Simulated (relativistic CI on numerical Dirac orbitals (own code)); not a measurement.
**Ne3+ to Og3+: a trend down a group**

Calculated at this level of theory: Dirac-Coulomb-Breit CI, orbitals from a KLI potential per configuration, QED by a radiative potential, unscaled Slater integrals (own radial code, finite nucleus).

Each species is treated in one configuration, given outside its closed core. Radial values are for the open shell of highest l, unscaled and averaged over j; ζ includes the Breit term. Labels give the leading LS character, summed over repeated terms.

```tsv
Ion	Configuration	Its lowest level	LS weight (%)	Next level	E (cm⁻¹)	g_J	g√(J(J+1))	ζ (cm⁻¹)
Ne3+	2p3	4S°_3/2	100	2D°_5/2	44547	2.002	3.88	678.2
Ar3+	3p3	4S°_3/2	100	2D°_3/2	25754	2.001	3.88	1214
Kr3+	4p3	4S°_3/2	98	2D°_3/2	21583	1.991	3.86	4472
Xe3+	5p3	4S°_3/2	91	2D°_3/2	17214	1.930	3.74	8744
Rn3+	6p3	?	?	?	?	?	?	?
Og3+	7p3	J = 3/2 (mixed)	46	4S°_3/2	92234	1.378	2.67	69120
```

Problem. Fill in the row of Rn3+.

Solution. Its lowest level J = 3/2 (mixed); LS weight (%) 48; Next level 2D°_3/2; E (cm⁻¹) 30389; g_J 1.550; g√(J(J+1)) 3.00; ζ (cm⁻¹) 25790.

With one configuration, terms of near-neutral atoms and ions can be 10 to 25 % off, and close levels can change places.

ζ grows 102-fold down the group, which carries the coupling from LS towards jj.

Time and hardware: 6 timed runs behind this took 0.05 to 0.22 s of wall time each (median 0.09 s), on one thread (processor not recorded).
